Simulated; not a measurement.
A set of 12 reactions (ligand exchange), with CCSD(T)/CBS values in kJ/mol:

```tsv
reaction	ΔE
`[SiH3]C[NH][AlH][SH]` + `[OH][GeH2][SiH3]` → `[SiH3][O][GeH2][SiH3]` + `C[NH][AlH][SH]`	-117.5
`FB[CH2][GeH3]` + `BO` → `BOBF` + `[CH3][GeH3]`	-98.8
`N[Si]([SiH3])(Cl)O[SiH3]` + `[OH][Al]([SH])[SH]` → `[SiH3][O][Al]([SH])[SH]` + `N[SiH](Cl)O[SiH3]`	-116.9
`[BH2][GeH]([CH3])[F]` + `[OH][AlH][OH]` → `B[O][AlH][OH]` + `[CH3][GeH2][F]`	-153.6
`S=CB(S)Cl` + CH₃OH → `COB(S)Cl` + `C=S`	-117.3
`[BH2][GeH]([CH3])[F]` + H₂S → `[CH3][GeH]([F])[SH]` + BH₃	-64.1
`O=C(O)C[SiH3]` + `OB(O[SiH3])O[SiH3]` → `[SiH3]OB(O[SiH3])O[SiH3]` + `CC(=O)O`	-110.1
`OC[SiH2]O[SiH3]` + `C=CNC` → `C=CN(C)[SiH3]` + `OC[SiH2]O`	53.4
`NC(O)(F)O[SiH3]` + `[OH][Al]([Cl])[Cl]` → `[SiH3][O][Al]([Cl])[Cl]` + `NC(O)(O)F`	-25.9
`CC(C)B(F)F` + H₂Se → `FB(F)[SeH]` + `CCC`	-49.6
`O[SiH](F)[SiH3]` + `BO` → `BO[SiH](O)[SiH3]` + H–F	45.0
`N[SiH2]S[SiH2]F` + H–F → `F[SiH2]F` + `N[SiH2]S`	-72.8
```

Computed with an electronic-structure code on PBE0-D4/def2-TZVP structures; ΔE is electronic, products minus reactants. CBS: MP2 limit from def2 TZ/QZ plus the TZ coupled-cluster correction, frozen cores. This one scheme is used for every species. Functionals use def2-TZVPP. B3LYP here is the variant with VWN-RPA as its local correlation; programs differ in this. For Ge, Se outer-core shells are correlated without core-valence functions, which leaves a few kJ/mol of doubt a bond. Scalar relativity is left out up to krypton. One conformer a species, not always the lowest.

Problem. Give the mean, mean absolute and largest difference (level minus CCSD(T)/CBS, kJ/mol) for: PBE-D4, B3LYP-D4, ωB97X-V, ωB97M-V, PBE, r2SCAN, HF/def2-TZVPP, MP2/def2-TZVPP, SCS-MP2/def2-TZVPP, CCSD/def2-TZVPP, MP2/def2-QZVPP, SCS-MP2/def2-QZVPP, MP2/CBS(def2), CCSD/CBS(def2). (Best estimate.)

Solution. The calculation gave: 
```csv
level,mean,mean absolute,largest
PBE-D4,8.2,10.3,29.6
B3LYP-D4,-0.8,2.9,-9.0
ωB97X-V,0.1,3.0,6.6
ωB97M-V,-0.2,3.3,-7.6
PBE,7.2,9.3,25.9
r2SCAN,0.6,3.4,9.5
HF/def2-TZVPP,-13.5,19.9,-35.6
MP2/def2-TZVPP,-2.8,3.1,-9.2
SCS-MP2/def2-TZVPP,-4.6,5.6,-13.8
CCSD/def2-TZVPP,-2.5,4.1,-9.5
MP2/def2-QZVPP,-2.5,3.3,-9.1
SCS-MP2/def2-QZVPP,-4.4,5.4,-13.8
MP2/CBS(def2),-1.7,3.4,-8.9
CCSD/CBS(def2),-1.5,2.8,-5.4
```

The largest T1 diagnostic in the set is 0.016, for `C=S` (customary mark 0.02).

CCSD(T)/CBS is a level of theory with its own doubt, and the functionals carry their triple-zeta basis error, so these figures describe this set and don't rank the functionals.

Wall-clock times of runs on species here (2 to 16 atoms): PBE-D4/def2-TZVPP single point (45 runs), 0.2 to 6.5 s each on 2 to 4 threads, plus one NVIDIA H100 GPU for 4 of the runs; B97M-V/def2-TZVPP single point (34 runs), 0.45 to 25 s each on 2 to 4 threads, plus one NVIDIA H100 GPU for 2 of the runs; MP2/def2-QZVPP single point (35 runs), 4.8 to 47 s each on 2 to 4 threads, plus one NVIDIA H100 GPU for 4 of the runs; PBE0-D4/def2-TZVP vibrational analysis (34 runs), 1.2 s to 5.3 min each on 2 to 4 threads, plus one NVIDIA H100 GPU for 3 of the runs. They ran on various AMD EPYC, Arm Neoverse and Intel Xeon processors (where recorded). Some hosts and some GPUs were shared, so the times are rough. The program was a development build.
